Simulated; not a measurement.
Breaking the Sn1–H2 bond in H4Sn (SMILES [SnH4]) (multiplicity 1 held, fragments rigid). Energies count from the point at 1.709 Å.
Geometry at that point (charge 0, multiplicity 1):
```xyz
5

Sn     0.0000     0.0000     0.0000
H      1.3017     0.6999    -0.8572
H      0.6024    -0.8591     1.3484
H     -1.0572     1.2310     0.5349
H     -0.8469    -1.0719    -1.0261
```

Restricted levels (R-, RO-) in cc, def2 and unpolarised 6-31G sets keep to the state of the molecule at rest. U- levels take the lowest unrestricted solution at each point, which mixes spins at long bonds. Levels need not reach the same state.

Frozen-core correlation. Filled d and f shells under p-block atoms count as core.

Run with an electronic-structure code (Gaussian orbitals). Each number belongs to the level named beside it. In def2 rows elements past Kr take small-core potentials, without spin–orbit coupling.

**Question.** One of these levels gives 82.71 kcal/mol for the energy at R = 5.467 Å. Which one is it?
(A) R-MP2/def2-SVP
(B) R-CCSD/def2-SVP
(C) U-SCS-MP2/def2-SVP
(D) R-SCS-MP2/def2-SVP

**Answer.** B, R-CCSD/def2-SVP. The others give 101.26 (R-MP2/def2-SVP), 90.47 (R-SCS-MP2/def2-SVP), 74.57 (U-SCS-MP2/def2-SVP). This far out, CCSD on a closed-shell reference ends too high, as do the two restricted MP2 levels: that is a failure of these methods at a broken bond, and 82.71 kcal/mol is not the bond's true energy.

Doubts at one or more of the structures used: a restricted determinant that unrestricted orbitals would lower (R-MP2/def2-SVP, R-SCS-MP2/def2-SVP, R-CCSD/def2-SVP); a spin-contaminated determinant (U-SCS-MP2/def2-SVP); other coupled-cluster roots lie near (R-CCSD/def2-SVP); T1 above 0.05 (R-CCSD/def2-SVP).

The program is an electronic-structure code.
